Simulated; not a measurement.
Task: These are the eigenvalues of the occupied orbitals of an atom or ion with whole-number occupations (Ry). Method: non-relativistic Kohn-Sham, LB94 model potential, spin-polarised, spherical densities, point nucleus; computed with a radial shooting solver on a logarithmic mesh with Libxc functionals.

orbital  eigenvalue
1s down   -8233.728
1s up     -8233.727
2s down   -1565.105
2s up     -1565.077
2p down   -1521.788
2p up     -1521.767
3s up     -508.9336
3s down   -508.7465
3p up     -487.7887
3p down   -487.6427
3d up     -448.3066
3d down   -448.2469
4s up     -225.0306
4s down   -224.4051
4p up     -215.1119
4p down   -214.4742
4d up     -196.9625
4d down   -196.2999
4f up     -173.3226

Which element is it, and in what charge state? The configuration may be excited. Open shells, if any, are filled with parallel spins first.

Result: Z = 96, curium, charge +46: Cm46+ in [Kr] 4d10 4f4. The list shows which subshells hold electrons but not how many an open one holds; the 1s level, -4116.9 hartree, gives Z - s = 90.7 by -(Z - s)^2/2, which with screening narrows Z to a few neighbours, and the depths of the outer levels then fix element, charge and occupations together.

Run time: the run behind this took 0.2 s of wall time on one thread (processor not recorded).
